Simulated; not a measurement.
Stepwise reaction of `CCB(CC)CC` with hydrogen fluoride, as a gas-phase model of exchange steps in deposition or etching. ΔE in kJ/mol.

Gas-phase electronic energies from the program, PBE0-D4/def2-TZVP geometries. CCSD(T)/CBS is the MP2 limit (def2-TZVPP, def2-QZVPP) plus CCSD(T) − MP2 in def2-TZVPP, frozen cores. This one scheme is used for every species. Functionals use def2-TZVPP. B3LYP here is the variant with VWN-RPA as its local correlation; programs differ in this. Each species was taken in one conformer, which may not be the lowest.

```tsv
step	reaction	PBE-D4	B3LYP-D4	ωB97M-V	CCSD(T)/CBS
1	`CCB(CC)CC` + H–F → `CCB(F)CC` + `CC`	-157.6	-166.3	-164.5	-154.0
3	`CCB(F)F` + H–F → `FB(F)F` + `CC`	-125.5	-135.4	-131.6	-127.2
```

Q: Give the row of step 2, `CCB(F)CC` + H–F → `CCB(F)F` + `CC`. (Best estimate.)

A: The calculation gave: 
| step | reaction | PBE-D4 | B3LYP-D4 | ωB97M-V | CCSD(T)/CBS |
| --- | --- | --- | --- | --- | --- |
| 2 | `CCB(F)CC` + H–F → `CCB(F)F` + `CC` | -153.0 | -162.3 | -159.5 | -152.7 |

Q: By hand: ΔE of the 3 steps together at CCSD(T)/CBS.

A: (-154.0) + (-152.7) + (-127.2) = -433.9 kJ/mol, or -144.6 kJ/mol a step.

In ΔE step 1 is the lowest and step 3 the highest. All are downhill at CCSD(T)/CBS. PBE-D4 differs from CCSD(T)/CBS by -3.6 to 1.7 kJ/mol a step. Only this route is followed, and other bonds may react first. Isolated molecules leave out the surface, adducts and barriers. Largest T1 diagnostic: 0.012.

Wall times of runs on species here (2 to 22 atoms): PBE0-D4/def2-TZVPP single point (6 runs), 0.15 to 4.8 s each on 2 to 4 threads, plus one NVIDIA H100 GPU for one of the runs; PBE0-D4/def2-TZVP vibrational analysis (5 runs), 1.2 s to 3.4 min each on 2 to 4 threads. They ran on various AMD EPYC, Arm Neoverse and Intel Xeon processors (where recorded). Some hosts and some GPUs were shared with other jobs. The program was a development build.
